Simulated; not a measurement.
Neutral neodymium, 60 electrons, occupied as [Xe] 4f4 6s2 (the NIST ground configuration). All-electron calculation, scalar-relativistic Kohn-Sham, BLYP, spin-unpolarised, spherical densities, finite nucleus; Fermi nuclear charge, rms radius 4.9123 fm. Program: a radial shooting solver on a logarithmic mesh with Libxc functionals.

Unscreened Slater integrals over Kohn-Sham orbitals (eV). Empty in this configuration: 5d.

integral,value
"F0(4f,4f)",23.200
"F2(4f,4f)",10.464
"F4(4f,4f)",6.4653
"F6(4f,4f)",4.6243
"F0(4f,6s)",7.2186
"G3(4f,6s)",0.33658
"F0(4f,5p)",16.361
"F2(4f,5p)",6.0757
"G2(4f,5p)",3.7159
"G4(4f,5p)",2.7442
"F0(4f,5s)",18.376
"G3(4f,5s)",4.0632
"F0(4f,5d)",10.003
"F2(4f,5d)",2.4392
"F4(4f,5d)",1.2209
"G1(4f,5d)",1.5726
"G3(4f,5d)",1.0932
"G5(4f,5d)",0.79264
"F0(6s,6s)",5.5626
"F0(6s,5p)",6.9957
"G1(6s,5p)",0.49423
"F0(6s,5s)",7.0954
"G0(6s,5s)",0.25882
"F0(6s,5d)",6.1932
"G2(6s,5d)",2.2178
"F0(5p,5p)",14.163
"F2(5p,5p)",7.5947
"F0(5p,5s)",15.224
"G1(5p,5s)",10.123
"F0(5p,5d)",9.4908
"F2(5p,5d)",3.9792
"G1(5p,5d)",4.3337
"G3(5p,5d)",2.6305
"F0(5s,5s)",16.627
"F0(5s,5d)",9.7805
"G2(5s,5d)",2.5201
"F0(5d,5d)",7.5267
"F2(5d,5d)",3.6315
"F4(5d,5d)",2.3109

Derived for the open shells (J is the average intra-shell exchange parameter used in DFT+U). 4f: F4/F2 = 0.618, F6/F2 = 0.442, J = (286 F2 + 195 F4 + 250 F6)/6435 = 0.8406 eV.

Timing: the calculation behind this took 0.32 s on one thread of Intel Xeon Platinum 8259CL. The host was shared with other jobs.
